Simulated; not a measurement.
Someone proposes this structure and relaxes it. Si(SiH3)4, start shape: tetrahedral.

```xyz
17

Si     0.0000     0.0000     0.0000
Si     0.0000     0.0000     2.3187
H     -1.3951     0.0000     2.8128
H      0.6976    -1.2082     2.8128
H      0.6976     1.2082     2.8128
Si     2.1861     0.0000    -0.7729
H      3.1170     0.0000     0.3777
H      2.4194    -1.2082    -1.5953
H      2.4194     1.2082    -1.5953
Si    -1.0931     1.8933    -0.7729
H     -0.5205     2.2966    -2.0767
H     -2.5342     1.5991    -0.9376
H     -0.9232     2.9942     0.2015
Si    -1.0931    -1.8933    -0.7729
H     -0.5205    -2.2966    -2.0767
H     -0.9232    -2.9942     0.2015
H     -2.5342    -1.5991    -0.9376
```
Charge 0, spin multiplicity 1.

### Question
Where does a relaxation with PBE0/def2-TZVP, restricted as run take it?

### Answer
After 13 energy evaluations the energy has fallen by 7.71 kJ/mol and the intended bonds are there, in a shape that is tetrahedral. The end point (Cs, with one SiH3 group held eclipsed by the start's mirror plane): first-order saddle, 80i cm⁻¹. The lowest imaginary mode moves mainly H7, H8, H9.
Pushed off the saddle, the structure relaxes by a further 2.99 kJ/mol and now the bonds are those of the previous point, in a shape that is tetrahedral (now against before: another conformation, H–Si–Si–Si torsions 59/60° against 0/60°). The end point (Td): minimum.

Final geometry:
```xyz
17

Si    -0.0004     0.0004     0.0004
Si    -0.1235    -0.1219     2.3352
H     -1.5440    -0.1344     2.7780
H      0.5367    -1.3632     2.8229
H      0.5554     1.0503     2.9511
Si     2.2447    -0.0007    -0.6637
H      2.9563     1.1684    -0.0804
H      2.9188    -1.2448    -0.2038
H      2.3453     0.0735    -2.1463
Si    -1.0304     1.9701    -0.7343
H     -0.9727     2.0615    -2.2184
H     -2.4571     1.9957    -0.3122
H     -0.3437     3.1580    -0.1585
Si    -1.0908    -1.8473    -0.9373
H     -1.0129    -1.7946    -2.4224
H     -0.4577    -3.1115    -0.4732
H     -2.5240    -1.8593    -0.5372
```

Bonds are judged by distance (1.2 times the sum of covalent radii, 1.32 for bridging hydrogen, 1.5 where pieces are held stiffly; atoms across a flat four-ring of two O, N, S or halogen bridges, and doubly bridged s-block atoms, are not joined).
